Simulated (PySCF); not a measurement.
Computed with core-valence-separated Tamm–Dancoff BHandHLYP/aug-pcX-1 (pcseg-1 on H) in PySCF, non-relativistic, gas phase, PBE0-D3(BJ)/def2-SVP geometry. No empirical shift is added; at this level the pattern usually sits a few eV under experiment.

Main lines of an unknown, eV (oscillator strength): C K: 283.3 (0.075), 284.3 (0.083), 285.6 (0.010), 285.6 (0.010), 285.7 (0.010); N K: 396.4 (0.052), 399.5 (0.012). Listed: the first five lines at most of each edge with a tenth or more of its strongest line's intensity; roots within 0.03 eV on the same or equivalent atoms are summed. Only the lowest roots were sought, and the top ones are left out.

Problem. Which candidate gives them?
A. `C=CC(=O)N(C)C`
B. `CC(C)(C)N=C=O`
C. `CC(C)=CC(N)=O`
D. `CC(=O)N=C(C)C`

Solution. D. 

- `CC(=O)N=C(C)C`: C K: 283.3 (0.075), 284.3 (0.083), 285.6 (0.010), 285.6 (0.010), 285.7 (0.010); N K: 396.4 (0.052), 399.5 (0.012). First C line listed at 283.3 eV, hole on the imine carbon (1s→π*); first N line listed at 396.4 eV, hole on the imine nitrogen.
- `CC(C)=CC(N)=O`: C K: 282.5 (0.070), 282.8 (0.038), 284.8 (0.077), 285.5 (0.018), 285.5 (0.009); N K: 399.5 (0.019), 399.9 (0.012), 400.9 (0.033), 402.2 (0.004), 402.9 (0.005). First C line listed at 282.5 eV, hole on the fully substituted alkene carbon (1s→π*); first N line listed at 399.5 eV, hole on the amide nitrogen.
- `CC(C)(C)N=C=O`: C K: 285.5 (0.039), 286.1 (0.081), 286.2 (0.086), 286.3 (0.094), 287.0 (0.088); N K: 399.2 (0.026), 399.8 (0.042), 402.0 (0.009), 402.5 (0.005). First C line listed at 285.5 eV, hole on the methyl carbon; first N line listed at 399.2 eV, hole on the isocyanate nitrogen.
- `C=CC(=O)N(C)C`: C K: 281.9 (0.063), 282.5 (0.046), 284.7 (0.072), 286.0 (0.014), 286.1 (0.015); N K: 399.4 (0.021), 402.1 (0.013), 402.4 (0.009), 402.5 (0.003), 403.1 (0.006). First C line listed at 281.9 eV, hole on the terminal =CH2 carbon (1s→π*); first N line listed at 399.4 eV, hole on the amide nitrogen.

One conformer each; other structures than these candidates weren't tested.

Shape of the structure used: `[CH3:1][C:2](=[O:3])[N:4]=[C:5]([CH3:6])[CH3:7]`: C1–C2–N4–C5 117°.

Run times: 4 timed runs behind this (inputs of 16 atoms) took 28 to 33 s of wall time each, on one thread of various Arm Neoverse and Intel Xeon processors. The hosts were shared with other jobs, which can slow a run.
